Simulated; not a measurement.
Values are calculated unless marked as measured or tabulated.
Zn3+, 27 electrons, occupied as [Ne] 3s2 3p5.75 3d9 4d0.25 (fractional occupations, a model configuration). Code: a radial shooting solver on a logarithmic mesh with Libxc functionals. Model: scalar-relativistic Kohn-Sham, exchange-only PBE, spin-unpolarised, spherical densities, finite nucleus; Fermi nuclear charge, rms radius 3.9283 fm.

Radial electron density D(r) = 4 pi r^2 rho(r):

r (bohr),D(r) (e/bohr)
0.005886,6.217
0.006744,7.700
0.007788,9.580
0.008923,11.67
0.01031,14.23
0.01181,16.96
0.01353,19.96
0.01562,23.34
0.0179,26.59
0.02067,29.90
0.02368,32.67
0.02735,34.96
0.03133,36.29
0.0359,36.63
0.04146,35.90
0.0475,34.34
0.05485,32.21
0.06284,30.33
0.07258,29.24
0.08315,29.62
0.09526,31.57
0.11,35.01
0.126,38.63
0.1456,41.43
0.1668,41.86
0.1926,39.26
0.2207,34.29
0.2528,28.23
0.292,22.65
0.3345,19.74
0.3863,19.68
0.4426,21.55
0.5111,23.70
0.5856,24.22
0.6709,22.55
0.7748,18.77
0.8877,14.27
1.025,9.667
1.175,6.137
1.356,3.492
1.554,1.912
1.78,0.9888
2.056,0.4754
2.356,0.2477
2.721,0.1461
3.117,0.1058
3.6,0.07947
4.124,0.05629
4.725,0.03446
5.457,0.01659
6.252,0.006535
7.22,0.001811
8.272,0.0003925

D(r) has 3 maxima, at r = 0.0350, 0.159, 0.567 bohr, and minima at 0.0749, 0.359 bohr, inside which lie 2.09, 10.91 electrons.

Time and hardware: the run behind this took 0.09 s of wall time on one thread (processor not recorded).
